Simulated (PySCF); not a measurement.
C5H12Si.
Structure used (PBE0-D3(BJ)/def2-SVP), in Å, numbered top down from 1:
```xyz
18
C5H12Si angstrom
C     -2.5912   -0.1570    0.1898
C     -1.0924   -0.2677    0.0263
C     -0.3990    0.5500   -1.0833
C      0.7630    0.8486   -0.1012
Si     2.2854   -0.2368   -0.3287
C     -0.1723    0.4182    1.0579
H     -3.1211   -0.5739   -0.6816
H     -2.9393   -0.7004    1.0829
H     -2.8994    0.8960    0.2969
H     -0.8061   -1.3288   -0.0692
H     -0.9677    1.4637   -1.3225
H     -0.1706    0.0349   -2.0309
H      1.0972    1.8989   -0.0719
H      1.8907   -1.6811   -0.3762
H      3.2427   -0.0503    0.8068
H      2.9887    0.0976   -1.6070
H      0.2421   -0.2056    1.8670
H     -0.6664    1.2883    1.5207
```

Method: PySCF 2.14.0, PBE0-D3(BJ)/def2-SVP geometry optimisation, gas phase.

Masses are those of the commonest isotopes; rigid-rotor values at the optimised geometry. The values belong to one conformer with, in the numbering `[CH3:1][C@H:2]1[CH2:3][C@H:4]([SiH3:5])[CH2:6]1`, C1–C2–C3–C4 140°, C2–C3–C4–Si5 100°, C3–C4–C6–C2 17°, C1–C2–C6–C4 -140°.

**Question.** Give the principal moments of inertia and the rotational constants in GHz.

**Answer.** Ia = 73.85, Ib = 332.33, Ic = 347.28 u·Å²; 505379 MHz·u·Å²/I gives 6843, 1521 and 1455 MHz, that is A = 6.8434, B = 1.5207, C = 1.4552 GHz.

**Question.** Classify the top.

**Answer.** A near-prolate asymmetric top: κ = (2 × 1521 − 6843 − 1455)/(6843 − 1455) = -0.98.

**Question.** What does the inertial defect say?

**Answer.** Not planar: Δ = Ic − Ia − Ib = -58.90 u·Å². For a rigid frame Δ = −2 Σ m c², so Σ m c² = 29.45 u·Å² lies off the ab plane: 13.66 from hydrogen and 15.79 from heavier atoms. The atom farthest from that plane is 1.81 Å away.

**Question.** Give the other two planar moments, Paa and Pbb, and the rms extents of the mass along the axes.

**Answer.** Paa = Σ m a² = (Ib + Ic − Ia)/2 = 302.88 and Pbb = Σ m b² = (Ia + Ic − Ib)/2 = 44.40 u·Å². With the mass M = 100.07 u, the rms extents √(P/M) along a, b and c are 1.74, 0.67, 0.54 Å.

**Question.** List the rotational levels J(Ka,Kc) to J = 3 (MHz).

**Answer.** Above 0(0,0):
J = 1: 1(0,1) 2976, 1(1,1) 8299, 1(1,0) 8364
J = 2: 2(0,2) 8927, 2(1,2) 14185, 2(1,1) 14381, 2(2,1) 30350, 2(2,0) 30350
J = 3: 3(0,3) 17853, 3(1,3) 23014, 3(1,2) 23407, 3(2,2) 39277, 3(2,1) 39280, 3(3,1) 66055, 3(3,0) 66055

**Question.** Which types of transition are allowed, and where do some lines up to J = 3 fall?

**Answer.** The dipole components are |μa| = 0.91 D, |μb| = 0.00 D, |μc| = 0.38 D; the mirror of this Cs structure is the ac plane, so μb vanishes by symmetry and there are no b-type lines. The squared components, which scale the intensities, stand as 1.00 : 0.17 (a : c). Some lines, for components of 0.1 D or more:

```
type  branch         J(Ka,Kc)    MHz  lower level (cm⁻¹)
   c       Q  3(1,3) ← 3(0,3)   5162               0.595
   c       Q  2(1,2) ← 2(0,2)   5258               0.298
   a       R  2(1,2) ← 1(1,1)   5886               0.277
   a       R  2(0,2) ← 1(0,1)   5951               0.099
   a       R  2(1,1) ← 1(1,0)   6017               0.279
   c       R  1(1,0) ← 0(0,0)   8364               0.000
   a       R  3(1,3) ← 2(1,2)   8829               0.473
   a       R  3(0,3) ← 2(0,2)   8925               0.298
   a       R  3(2,2) ← 2(2,1)   8928               1.012
   a       R  3(2,1) ← 2(2,0)   8930               1.012
   a       R  3(1,2) ← 2(1,1)   9026               0.480
   c       R  2(1,1) ← 1(0,1)  11406               0.099
   c       Q  2(2,1) ← 2(1,1)  15968               0.480
   c       R  2(2,0) ← 1(1,0)  21986               0.279
   c       R  2(2,1) ← 1(1,1)  22051               0.277
   c       R  3(2,2) ← 2(1,2)  25092               0.473
   c       Q  3(3,1) ← 3(2,1)  26775               1.310
   c       R  3(3,0) ← 2(2,0)  35705               1.012
   c       R  3(3,1) ← 2(2,1)  35705               1.012
```

**Question.** Estimate the classical rotational partition function at 50 K, 100 K and 298.15 K.

**Answer.** Point group Cs, symmetry number σ = 1; q = (√π/σ)·√((kT/h)³/(ABC)), k/h = 20836.6 MHz/K: 15300 at 50 K, 43300 at 100 K, 223000 at 298.15 K.

PBE0-D3(BJ)/def2-SVP frequencies: not computed here. Zero-point vibration and centrifugal distortion are left out. A rigid rotor knows nothing of internal rotation, which can split or shift real lines.

Hardware: Arm Neoverse V1, one thread (shared host). Cost: 1.9 min wall, 0.60 GiB resident at most. This is the geometry optimisation.
